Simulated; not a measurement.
Results of a calculation; reference values are marked as such.
Exchange energies: the exact (Fock) value of the Kohn-Sham orbitals and density-functional approximations, as 100 (|E| - |E exact|)/|E exact|, negative where the magnitude is too small. Species: Li [He] 2s1; Mc [Rn] 5f14 6d10 7s2 7p3; H 1s1; Mo [Kr] 4d5 5s1. Code: a radial shooting solver on a logarithmic mesh with Libxc functionals. Model: non-relativistic Kohn-Sham, r2SCAN, spin-polarised, spherical densities, point nucleus; meta-GGA in the generalised Kohn-Sham scheme. Every spin shell is full or empty, so the densities are truly spherical. Functionals are evaluated on that one density, not self-consistently.

[
 {"functional": "exact (hartree)", "Li": "-1.77731", "Mc": "-620.501", "H": "-0.310339", "Mo": "-119.853"},
 {"functional": "LDA", "Li": "-13.58", "Mc": "-3.27", "H": "-14.12", "Mo": "-5.19"},
 {"functional": "PBE", "Li": "-1.21", "Mc": "-0.37", "H": "-1.86", "Mo": "-0.41"},
 {"functional": "PBEsol", "Li": "-5.60", "Mc": "-1.59", "H": "-6.16", "Mo": "-2.39"},
 {"functional": "revPBE", "Li": "+0.19", "Mc": "-0.31", "H": "-0.39", "Mo": "-0.25"},
 {"functional": "RPBE", "Li": "+0.50", "Mc": "-0.28", "H": "-0.17", "Mo": "-0.19"},
 {"functional": "PW91", "Li": "-0.88", "Mc": "-0.01", "H": "-1.56", "Mo": "+0.02"},
 {"functional": "PW86", "Li": "+0.57", "Mc": "-0.54", "H": "-0.09", "Mo": "-0.06"},
 {"functional": "AM05", "Li": "-10.51", "Mc": "-3.13", "H": "-10.91", "Mo": "-4.80"},
 {"functional": "SOGGA", "Li": "-5.79", "Mc": "-1.60", "H": "-6.38", "Mo": "-2.40"},
 {"functional": "B86b", "Li": "-0.29", "Mc": "-0.07", "H": "-0.91", "Mo": "+0.04"},
 {"functional": "G96", "Li": "-0.03", "Mc": "+0.43", "H": "-0.24", "Mo": "+0.35"},
 {"functional": "APBE", "Li": "+0.38", "Mc": "+0.13", "H": "-0.31", "Mo": "+0.38"},
 {"functional": "SCAN", "Li": "+0.14", "Mc": "-0.08", "H": "+0.12", "Mo": "+0.24"},
 {"functional": "MS2", "Li": "+0.56", "Mc": "-0.72", "H": "+0.16", "Mo": "-0.49"},
 {"functional": "Tao-Mo", "Li": "+0.57", "Mc": "-0.86", "H": "+0.16", "Mo": "-0.72"}
]

Run times: 4 timed runs behind this took 0.16 to 0.71 s of wall time each, on one thread (processor not recorded).
